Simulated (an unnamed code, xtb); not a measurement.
Relative energy of two isomers of C4H11BClP

Structure I is `CC(C)(C)B(P)Cl`, a singlet and structure II is `C=C[B@-]([PH3+])(Cl)CC`, a singlet. Both are isolated molecules in the gas phase, relaxed with PBE-D3(BJ)/def2-SVP; the shapes shown needn't be the lowest conformers.

I (Å):

```xyz
18

C     0.2118    0.9146    1.1386
C     0.9884    0.5366   -0.1367
C     2.1225    1.5713   -0.3614
C     0.0309    0.5567   -1.3484
B     1.6981   -0.8841   -0.0195
Cl    2.5326   -1.5467   -1.4472
P     1.9680   -1.8083    1.6340
H    -0.6278    0.2156    1.3321
H     0.8656    0.9173    2.0360
H    -0.2204    1.9337    1.0434
H     2.8365    1.5900    0.4880
H     1.6875    2.5901   -0.4557
H     2.6949    1.3549   -1.2850
H    -0.4199    1.5661   -1.4619
H    -0.8000   -0.1683   -1.2241
H     0.5590    0.3087   -2.2901
H     1.9709   -3.1602    1.1619
H     0.6290   -1.7875    2.1442
```

II (Å):

```yaml
atoms:
  - { symbol: C, position_ang: [0.9225, -0.5679, 3.8513] }
  - { symbol: C, position_ang: [1.2051, -0.1406, 2.6024] }
  - { symbol: C, position_ang: [-1.3568, -0.4779, 1.6265] }
  - { symbol: C, position_ang: [-2.2514, -0.6712, 0.3981] }
  - { symbol: B, position_ang: [0.2055, -0.2004, 1.3567] }
  - { symbol: Cl, position_ang: [0.5322, 1.1942, 0.1188] }
  - { symbol: P, position_ang: [0.9856, -1.7309, 0.2618] }
  - { symbol: H, position_ang: [1.6434, -0.4843, 4.6828] }
  - { symbol: H, position_ang: [-0.0568, -1.0106, 4.1039] }
  - { symbol: H, position_ang: [2.2072, 0.3007, 2.4334] }
  - { symbol: H, position_ang: [0.5316, -1.9452, -1.0759] }
  - { symbol: H, position_ang: [0.9584, -3.0722, 0.7649] }
  - { symbol: H, position_ang: [2.3833, -1.5803, 0.0293] }
  - { symbol: H, position_ang: [-1.7096, 0.4026, 2.2101] }
  - { symbol: H, position_ang: [-1.4688, -1.3437, 2.3184] }
  - { symbol: H, position_ang: [-3.3253, -0.7578, 0.6627] }
  - { symbol: H, position_ang: [-1.9887, -1.5939, -0.1663] }
  - { symbol: H, position_ang: [-2.1422, 0.1780, -0.3070] }
```

Quicker runs give these differences E(II) − E(I): GFN2-xTB +1.206 eV; HF/STO-3G +1.851 eV (at GFN2-xTB geometries); r2SCAN-D4/def2-SVP +1.097 eV (at GFN2-xTB geometries).

Task: Estimate E(II) − E(I) at the level CCSD(T)/def2-SVP + ΔMP2/def2-TZVPP.

Result: Calculated at CCSD(T)/def2-SVP + ΔMP2/def2-TZVPP: E(II) − E(I) = +0.860 eV, so structure I lies lower.

Level by level:

```json
{"level": "GFN2-xTB", "geometry": "GFN2-xTB", "E(II) − E(I) (eV)": "+1.206", "departure from the last row (eV)": "+0.345", "job, with rough time for the two": "optimisation"}
{"level": "HF/STO-3G", "geometry": "GFN2-xTB", "E(II) − E(I) (eV)": "+1.851", "departure from the last row (eV)": "+0.991", "job, with rough time for the two": "single point, 0.76 s"}
{"level": "r2SCAN-D4/def2-SVP", "geometry": "GFN2-xTB", "E(II) − E(I) (eV)": "+1.097", "departure from the last row (eV)": "+0.237", "job, with rough time for the two": "single point, 4.6 s"}
{"level": "PBE-D3(BJ)/def2-SVP", "geometry": "PBE-D3(BJ)/def2-SVP", "E(II) − E(I) (eV)": "+0.871", "departure from the last row (eV)": "+0.011", "job, with rough time for the two": "optimisation, 57 s"}
{"level": "HF/def2-SVP", "geometry": "PBE-D3(BJ)/def2-SVP", "E(II) − E(I) (eV)": "+0.970", "departure from the last row (eV)": "+0.110", "job, with rough time for the two": "part of the CCSD(T) run"}
{"level": "MP2/def2-SVP", "geometry": "PBE-D3(BJ)/def2-SVP", "E(II) − E(I) (eV)": "+1.023", "departure from the last row (eV)": "+0.163", "job, with rough time for the two": "part of the CCSD(T) run"}
{"level": "CCSD(T)/def2-SVP", "geometry": "PBE-D3(BJ)/def2-SVP", "E(II) − E(I) (eV)": "+0.999", "departure from the last row (eV)": "+0.139", "job, with rough time for the two": "single point"}
{"level": "CCSD(T)/def2-SVP + ΔMP2/def2-TZVPP", "geometry": "PBE-D3(BJ)/def2-SVP", "E(II) − E(I) (eV)": "+0.860", "departure from the last row (eV)": "", "job, with rough time for the two": "single point, 93 s"}
```

As drawn, II has 1 C=C, 1 C–B, 1 P–H in place of 2 C–C, 1 C–H.

None of the levels shown reverses the order. The largest departure from CCSD(T)/def2-SVP + ΔMP2/def2-TZVPP is that of HF/STO-3G, 0.991 eV. The last row adds to CCSD(T) the change of the MP2 difference between the two basis sets, here −0.139 eV, a large step that makes the value less sure.

With thermal terms from frequencies at re-optimised GFN2-xTB minima (ideal gas, soft modes damped towards free rotors, one conformer each, 298.15 K, 1 atm): on the last row, ΔE + ΔZPE = +0.738, ΔH = +0.750, ΔG = +0.717 eV.

The correlated steps freeze 15 core orbitals. Mirror images aren't counted in ΔG. Run with the unnamed code, xtb 6.7.1; the last row on 4 threads of Intel(R) Xeon(R) Platinum 8259CL CPU @ 2.50GHz (Skylake/Cascade Lake) on a shared host.
